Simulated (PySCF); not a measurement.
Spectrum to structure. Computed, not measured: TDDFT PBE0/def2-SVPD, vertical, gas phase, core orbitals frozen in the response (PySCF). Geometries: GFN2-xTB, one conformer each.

```csv
state,E (eV),λ (nm),f
S1,5.97,207.8,0.013
S2,6.10,203.3,0.031
S3,6.32,196.1,0.021
S4,6.40,193.8,0.029
S5,6.60,187.8,0.077
S6,6.96,178.0,0.038
S7,7.03,176.4,0.094
S8,7.16,173.1,0.045
```

Triplets computed (Tamm–Dancoff): 4.35, 5.80, 5.93 eV.

Orbital energies (eV): HOMO-3 -9.46, HOMO-2 -8.87, HOMO-1 -7.61, HOMO -6.98, LUMO -0.04, LUMO+1 0.13, LUMO+2 0.39.

Question: Which candidate is it?
A. `C=C1C(=O)C=CC1=O`
B. `C=CO[Si@](N)(O)[SiH3]`
C. `CC(=O)C(=O)C[SiH2]O`
D. `C=NC[SiH2][SiH](O)O`

Answer: B. Its S1, at 5.97 eV, is the highest among the candidates; the nearest of the others has S1 at 5.04 eV. S1 is HOMO→LUMO (81%). Löwdin shares by element: HOMO carbon 64%, oxygen 22% or more; LUMO silicon 39%, oxygen 13% or more, carbon 9% or more (atoms not listed hold the other 40%). At the same level the other candidates give, for their lowest levels:
- `C=C1C(=O)C=CC1=O`: 2.98 eV (f 0.000); 3.41 eV (f 0.000); 4.10 eV (f 0.000); 4.63 eV (f 0.000); 4.66 eV (f 0.004); T1 2.53 eV; HOMO -7.62, LUMO -2.91 eV
- `C=NC[SiH2][SiH](O)O`: 5.04 eV (f 0.004); 5.81 eV (f 0.015); 6.22 eV (f 0.011); 6.50 eV (f 0.002); 6.60 eV (f 0.104); T1 4.23 eV; HOMO -7.51, LUMO -0.83 eV
- `CC(=O)C(=O)C[SiH2]O`: 3.05 eV (f 0.001); 4.77 eV (f 0.006); 5.15 eV (f 0.000); 5.48 eV (f 0.056); 5.81 eV (f 0.027); T1 2.50 eV; HOMO -7.50, LUMO -2.51 eV

Shape of the structure used: `[CH2:1]=[CH:2][O:3][Si@:4]([NH2:5])([OH:6])[SiH3:7]`: C1–C2–O3–Si4 -7°, C2–O3–Si4–N5 179°, H–N5–Si4–O3 179°, H–N5–Si4–O3 44°, H–O6–Si4–O3 57°.

Cost: 4 timed runs behind this (TDDFT PBE0/def2-SVPD; inputs of 12 to 16 atoms) needed 41 to 76 s of wall time each, on one thread of various Arm Neoverse processors. The hosts were shared with other jobs.
